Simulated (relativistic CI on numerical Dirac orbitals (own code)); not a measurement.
Radial parameters of Ra²⁶⁺

Calculated at this level of theory: Dirac-Coulomb-Breit CI, KLI orbitals optimised for each configuration, model QED, unscaled Slater integrals (own radial code, finite nucleus).

Slater integrals F^k, G^k are unscaled and averaged over j, outside the closed core [Kr] 4d10; ζ comes from projecting the Hamiltonian with its Breit term on Σ l·s of the shell.

- 4f14 5s 5p: G^1(5s,5p) = 188180, ζ(5p) = 282410 cm⁻¹; <r>(5s) = 0.6701, <r^2>(5s) = 0.5, <r>(5p) = 0.7216, <r^2>(5p) = 0.582 (bohr units).
- 4f14 5s 5d: G^2(5s,5d) = 127370, ζ(5d) = 31081 cm⁻¹; <r>(5s) = 0.67, <r^2>(5s) = 0.4999, <r>(5d) = 0.7861, <r^2>(5d) = 0.6939 (bohr units).
- 4f13 5s2 5p: ζ(4f) = 19158, F^2(4f,5p) = 111770, G^2(4f,5p) = 35339, G^4(4f,5p) = 32827, ζ(5p) = 288070 cm⁻¹; <r>(4f) = 0.3689, <r^2>(4f) = 0.1579, <r>(5p) = 0.7182, <r^2>(5p) = 0.5764 (bohr units).

Averages of the first 10 configurations, taken without configuration mixing, which lowers the lowest level and can move excited configurations by several eV; other configurations of the list can lie among them:

```tsv
Configuration	Parity	States	Average energy above the lowest level (eV)
4f14 5s2	even	1	1.1
4f14 5s 5p	odd	12	91.6
4f14 5s 5d	even	20	210.2
4f13 5s2 5p	even	84	190.3
4f14 5s 5f	odd	28	328.3
4f14 5p 5d	odd	60	304.5
4f14 5s 5g	even	36	426.8
4f13 5s2 5d	odd	140	311.9
4f14 5p2	even	15	188.6
4f13 5p3	even	280	384.5
```

Cost: the run behind this took 4.8 s of wall time on one thread of Arm Neoverse N1. The host was shared, so the time is rough.
